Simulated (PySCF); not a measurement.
Worked example: the barrier

An elementary step of CH5F2NSi, singlet (CH₅F₂NSi ([CH3][NH][SiH]([F])[F]) → CH₅N ([CH3][NH2]) + SiF₂ (still joined by a long Si–N bond); bonds formed: N2–H4; bonds broken: Si1–H4; bonds weakened to dative contacts: Si1–N2). “Start” is the structure reached by relaxing down from the saddle towards the reactants; PBE0-D4/def2-TZVP structures. The saddle:

| atom | x (Å) | y (Å) | z (Å) |
| --- | --- | --- | --- |
| Si1 | -1.0697 | 0.7856 | 1.0584 |
| N2 | 0.3409 | -0.1993 | 0.4298 |
| C3 | 0.6287 | -0.6277 | -0.9360 |
| H4 | -0.5547 | -0.7182 | 1.3896 |
| F5 | -1.9892 | 0.7717 | -0.2618 |
| F6 | -0.6027 | 2.3169 | 1.1857 |
| H7 | 1.1698 | -0.1277 | 1.0131 |
| H8 | -0.3137 | -0.7410 | -1.4715 |
| H9 | 1.2289 | 0.1197 | -1.4627 |
| H10 | 1.1615 | -1.5799 | -0.9446 |

Program: PySCF 2.14 with density fitting (its default auxiliary sets; JK sets also for MP2 and CCSD(T)). Basis: def2-TZVPP and def2-QZVPP. Cores are frozen in the correlated methods.

Energies in eV:

| quantity | saddle | start |
| --- | --- | --- |
| Hartree–Fock, triple zeta (X = 3) | -15869.77520 | -15873.91745 |
| Hartree–Fock, quadruple zeta (X = 4) | -15870.44040 | -15874.57868 |
| MP2 correlation, X = 3 | -28.09846 | -27.25901 |
| MP2 correlation, X = 4 | -30.45562 | -29.60191 |
| CCSD(T) correlation, X = 3 | -29.83936 | -28.96841 |

Problem. Work out the barrier at the basis limit: extrapolate Hartree–Fock as E(X) = E∞ + A exp(−7.88 √X) and the MP2 correlation as E(X) = E∞ + B X^−2.97 (the exponents that Neese and Valeev fitted for def2-TZVPP and QZVPP), then add CCSD(T) − MP2 in triple zeta.

Solution. Each step is linear, so take the differences first (saddle − start): Hartree–Fock 4.14225 (X = 3) and 4.13828 (X = 4); MP2 correlation -0.83945 and -0.85371; CCSD(T) correlation -0.87095.
Two points give E∞ = E(4) + w [E(4) − E(3)], with w = 1/(exp(7.88 (2 − √3)) − 1) = 0.1377 for Hartree–Fock and w = 1/((4/3)^2.97 − 1) = 0.7407 for the correlation.
Hartree–Fock: 4.13828 + 0.1377 × (-0.00397) = 4.1377 eV.
MP2 correlation: -0.85371 + 0.7407 × (-0.01426) = -0.8643 eV.
CCSD(T) − MP2: -0.87095 − (-0.83945) = -0.0315 eV.
Sum: 4.1377 + (-0.8643) + (-0.0315) = 3.2419 eV, or 74.76 kcal/mol. Plain CCSD(T) in triple zeta gives 3.2713 eV, so the larger basis shifts the result by -0.0294 eV.

T1 diagnostic: at most 0.014. The restricted Hartree–Fock reference is unstable towards an unrestricted one at one or more of these structures.

Losses and insertions of silylenes and their heavier kin drive the gas-phase chemistry of silicon and germanium vapour deposition.

Labels in which every atom is bracketed show which atoms are joined, not bond orders.

For scale, one of the runs: CCSD(T)/def2-TZVPP, 236 basis functions, launched by `OMP_NUM_THREADS=4 python run.py`. The run took 31 min on 4 CPU threads of an Intel Xeon (shared host), with 5.2 GiB of host memory at its peak.
